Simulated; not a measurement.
Consider the ligand exchange at the Si–C bond: `[SiH3]C1([SiH3])[SiH2]S1` + `N[SiH2][SeH]` → `[SiH3]N[SiH2][SeH]` + `[SiH3]C1[SiH2]S1`.

Computed with an electronic-structure code on PBE0-D4/def2-TZVP structures; ΔE is electronic, products minus reactants. CCSD(T)/CBS adds triple-zeta CCSD(T) − MP2 to the extrapolated MP2 energy (def2 sets, frozen cores). DFT in def2-TZVPP. For Se outer-core shells are correlated without core-valence functions, which leaves a few kJ/mol of doubt a bond. Scalar relativity is left out up to krypton. Each species was taken in one conformer, which may not be the lowest.

```csv
level,ΔE (kcal/mol)
PBE-D4,-6.6
r2SCAN,-8.5
CCSD/def2-TZVPP,-9.3
CCSD(T)/def2-TZVPP,-8.5
HF/def2-QZVPP,-12.7
MP2/def2-QZVPP,-7.5
SCS-MP2/def2-QZVPP,-8.7
MP2/CBS(def2),-7.3
```

**Question.** What does CCSD(T)/CBS give? (An estimate is asked.)

**Answer.** The calculation gave: -8.1 kcal/mol. The listed levels differ from it by 1.5, -0.4, -1.2, -0.4, -4.6, 0.6, -0.6, 0.8 kcal/mol.

Largest T1 diagnostic among the species: 0.013.

In def2-TZVPP, CCSD(T) changes the Hartree–Fock value by +4.1 kcal/mol (the triples alone add +0.8 kcal/mol) and MP2 changes it by +4.9 kcal/mol. The D4 term adds +1.4 kcal/mol with B3LYP and +0.8 kcal/mol with PBE0; it sums over pairs of atoms, weighted by their polarisabilities, and B3LYP, whose exchange is more repulsive, gets the larger term.

B3LYP here is the variant with VWN-RPA as its local correlation; programs differ in this.

CCSD(T)/CBS has its own doubt, a few kJ/mol and more with outer-core shells, so smaller differences from it don't rank the levels.

Wall-clock times of runs on species here (8 to 13 atoms): PBE-D4/def2-TZVPP single point (4 runs), 2.8 to 4.8 s each; MP2/def2-QZVPP single point (4 runs), 23 to 54 s each; PBE0-D4/def2-TZVP relaxation (4 runs), 27 to 92 s each; CCSD(T)/def2-TZVPP single point (4 runs), 86 s to 11 min each. They ran on 2 to 4 threads of Arm Neoverse V1 or Arm Neoverse V2. The hosts were shared, and the program was a development build.
